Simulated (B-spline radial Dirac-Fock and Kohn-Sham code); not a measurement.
## Kohn-Sham estimates against Dirac-Fock for the levels of Hs⁷⁺

System: the Hs⁷⁺ ion in the configuration [Rn] 5f14 6d1 (predicted ground configuration).

The density-functional columns are spherical, spin-unpolarised Dirac-Kohn-Sham results without Breit or QED terms: −ε is minus the orbital energy of the initial state and ΔSCF the difference of two total energies. The reference in the last column comes from Dirac-Fock energy differences between relaxed states, corrected for Breit and QED terms. All numbers are from a B-spline atomic structure program, in eV; a selection of levels is shown. The Kohn-Sham columns are given as differences from the reference. For the 1s level of heavy atoms much of the gap between ΔSCF and the reference is the Breit and QED part, -1318.6 eV here; for other levels the error of the functional can be larger.

| level | PBE −ε − DF | PBE ΔSCF − DF | LDA −ε − DF | LDA ΔSCF − DF | Dirac-Fock |
| --- | --- | --- | --- | --- | --- |
| K | +431.9 | +1472.6 | +309.6 | +1345.2 | 173130.9 |
| L1 | -153.0 | +53.1 | -175.6 | +30.9 | 34865.0 |
| L2 | -44.1 | +235.7 | -56.8 | +223.1 | 33807.3 |
| L3 | -158.6 | +29.5 | -161.7 | +26.7 | 25089.8 |
| M1 | -133.1 | -70.0 | -139.2 | -75.8 | 9395.6 |
| M2 | -100.4 | -30.5 | -103.4 | -33.4 | 8904.1 |
| M3 | -113.0 | -58.0 | -113.6 | -58.4 | 6799.5 |
| M4 | -86.8 | -19.8 | -86.5 | -19.4 | 6053.5 |
| M5 | -92.5 | -29.7 | -92.1 | -29.3 | 5680.9 |
| N1 | -84.5 | -56.1 | -86.9 | -58.5 | 2732.1 |
| N2 | -71.5 | -42.6 | -72.5 | -43.6 | 2497.7 |
| N3 | -70.6 | -45.9 | -71.3 | -46.4 | 1902.8 |
| N4 | -54.6 | -29.1 | -54.5 | -29.0 | 1540.7 |
| N5 | -54.3 | -29.8 | -54.2 | -29.6 | 1440.7 |
| N6 | -32.5 | -5.9 | -31.9 | -5.3 | 963.7 |
| N7 | -33.1 | -7.0 | -32.5 | -6.4 | 935.5 |
| O1 | -39.2 | -23.6 | -38.9 | -23.3 | 761.3 |
| O2 | -32.8 | -17.4 | -32.1 | -16.7 | 658.2 |
| O3 | -35.3 | -21.4 | -35.5 | -21.6 | 496.1 |
| O4 | -25.0 | -11.5 | -24.9 | -11.4 | 344.7 |
| O5 | -24.9 | -11.8 | -24.9 | -11.8 | 320.9 |
| O6 | -10.0 | +1.8 | -9.7 | +2.0 | 143.0 |
| O7 | -10.1 | +1.5 | -9.9 | +1.7 | 138.6 |
| P1 | -14.6 | -4.5 | -14.1 | -4.1 | 205.8 |
| P2 | -9.5 | +0.1 | -9.0 | +0.6 | 167.6 |
| P3 | -7.8 | +0.6 | -7.3 | +1.1 | 133.0 |
| P4,5 | -6.0 | +1.0 | -5.5 | +1.5 | 89.09 |

Values without a named source are computed, but for edge energies of neutral atoms, which are taken from tables.

Run time: one of the runs behind this took 16 s on one thread of Arm Neoverse V1. The host was shared with other jobs, which can slow a run.
